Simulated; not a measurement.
Species: Ac LVII. Configuration: [Ar] 3d10 4s2 4p3. Method: Dirac Kohn-Sham, PBE, spin-unpolarised, spherical densities, finite nucleus; open shells are shared between the two j in proportion to 2j + 1; Fermi nuclear charge, rms radius 5.6697 fm; computed with a radial shooting solver on a logarithmic mesh with Libxc functionals.

Radial electron density D(r) = 4 pi r^2 rho(r):

```
   r/bohr * D(r) (the largest magnitude, 167, reaches the edge; | marks zero)
 0.001021 |      *
 0.001151 |       *
 0.001298 |        *
 0.001463 |         *
  0.00165 |           *
  0.00186 |             *
 0.002081 |               *
 0.002346 |                 *
 0.002645 |                    *
 0.002982 |                       *
 0.003362 |                         *
 0.003791 |                            *
 0.004274 |                               *
 0.004781 |                                  *
  0.00539 |                                     *
 0.006078 |                                       *
 0.006853 |                                         *
 0.007726 |                                           *
 0.008711 |                                            *
 0.009822 |                                            *
  0.01099 |                                           *
  0.01239 |                                          *
  0.01397 |                                         *
  0.01575 |                                       *
  0.01775 |                                      *
  0.02002 |                                      *
  0.02257 |                                       *
  0.02525 |                                         *
  0.02846 |                                             *
  0.03209 |                                                *
  0.03618 |                                                    *
   0.0408 |                                                      *
    0.046 |                                                      *
  0.05186 |                                                    *
  0.05801 |                                                *
  0.06541 |                                            *
  0.07375 |                                         *
  0.08315 |                                        *
  0.09375 |                                          *
   0.1057 |                                              *
   0.1192 |                                                *
   0.1333 |                                               *
   0.1503 |                                          *
   0.1695 |                                  *
   0.1911 |                         *
   0.2154 |                 *
   0.2429 |             *
   0.2739 |          *
   0.3063 |        *
   0.3454 |      *
   0.3894 |    *
   0.4391 |  *
    0.495 |*
   0.5582 *
   0.6293 *
   0.7039 *
   0.7936 *
   0.8948 *
```

D(r) has 3 maxima, at r = 0.00936, 0.0435, 0.123 bohr, and minima at 0.0191, 0.0805 bohr, inside which lie 2.07, 10.95 electrons.

The calculation behind this took 0.08 s on one thread (processor not recorded).
